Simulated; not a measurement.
`N[SiH2]C(=O)O` + H₂Te → `N[SiH2][TeH]` + `O=CO`  (ligand exchange at the Si–C bond)

Calculated with an electronic-structure code (gas phase, PBE0-D4/def2-TZVP geometries, no zero-point term in ΔE). CBS: MP2 limit from def2 TZ/QZ plus the TZ coupled-cluster correction, frozen cores. This one scheme is used for every species. DFT in def2-TZVPP. B3LYP here is the variant with VWN-RPA as its local correlation; programs differ in this. def2 core potentials past Kr. For Te outer-core shells are correlated without core-valence functions, which leaves a few kJ/mol of doubt a bond. One conformer a species, not always the lowest.

```json
{"level": "PBE-D4", "ΔE (kJ/mol)": "-75.4", "difference from CCSD(T)/CBS": "-0.2"}
{"level": "B3LYP-D4", "ΔE (kJ/mol)": "-70.6", "difference from CCSD(T)/CBS": "4.6"}
{"level": "ωB97X-V", "ΔE (kJ/mol)": "-68.9", "difference from CCSD(T)/CBS": "6.3"}
{"level": "ωB97M-V", "ΔE (kJ/mol)": "-68.9", "difference from CCSD(T)/CBS": "6.3"}
{"level": "PBE", "ΔE (kJ/mol)": "-74.7", "difference from CCSD(T)/CBS": "0.5"}
{"level": "B3LYP", "ΔE (kJ/mol)": "-69.0", "difference from CCSD(T)/CBS": "6.2"}
{"level": "SCS-MP2/def2-TZVPP", "ΔE (kJ/mol)": "-74.1", "difference from CCSD(T)/CBS": "1.1"}
{"level": "CCSD(T)/def2-TZVPP", "ΔE (kJ/mol)": "-69.5", "difference from CCSD(T)/CBS": "5.7"}
{"level": "HF/CBS(def2)", "ΔE (kJ/mol)": "-74.3", "difference from CCSD(T)/CBS": "0.9"}
{"level": "CCSD/CBS(def2)", "ΔE (kJ/mol)": "-75.3", "difference from CCSD(T)/CBS": "-0.1"}
{"level": "CCSD(T)/CBS", "ΔE (kJ/mol)": "-75.2", "difference from CCSD(T)/CBS": "0"}
```

Largest T1 diagnostic among the species: 0.016.

From PBE to PBE0 (25 % exact exchange), in def2-TZVPP and without D4, ΔE moves by −3.4 kJ/mol.

CCSD(T)/CBS has its own doubt, a few kJ/mol and more with outer-core shells, so smaller differences from it don't rank the levels.

Wall times of runs on species here (3 to 10 atoms): PBE-D4/def2-TZVPP single point (4 runs), 0.3 to 2.3 s each on 2 to 4 threads; B97M-V/def2-TZVPP single point (3 runs), 0.9 to 8.5 s each on 2 threads; wB97M-V/def2-TZVPP single point (4 runs), 0.95 to 11 s each on 2 to 4 threads; PBE0-D4/def2-TZVP vibrational analysis (3 runs), 1.5 to 91 s each on 2 threads. They ran on various AMD EPYC and Arm Neoverse processors (where recorded). Some hosts were shared, so the times are rough. The program was a development build.
